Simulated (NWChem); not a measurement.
AlNH₆; SMILES of its parts N.[AlH3]

```xyz
8

Al     0.0000     0.0000    -0.8062
H      1.1220     1.1220    -1.0635
H      0.4107    -1.5326    -1.0635
H     -1.5326     0.4107    -1.0635
N      0.0000     0.0000     1.2679
H     -0.6716    -0.6716     1.6431
H     -0.2458     0.9174     1.6431
H      0.9174    -0.2458     1.6431
```
Atoms are numbered in this order, from 1.

Program: NWChem. Geometry: optimised at PBE0/def2-SVP. GIAO values for the isolated, static molecule; σ is the absolute isotropic shielding, δ = σ(reference) − σ with the isolated reference molecule computed at the same levels (1H: tetramethylsilane, 15N: ammonia).

Task: Estimate the computed values for PBE0/pcSseg-2. Quantities: σ Al1 (ppm); δ H2 (ppm); δ N5 (ppm); δ H6 (ppm).

Result: 
```yaml
"σ Al1 (ppm)": 424.9
"δ H2 (ppm)": 4.06
"δ N5 (ppm)": 25.0
"δ H6 (ppm)": 1.82
```
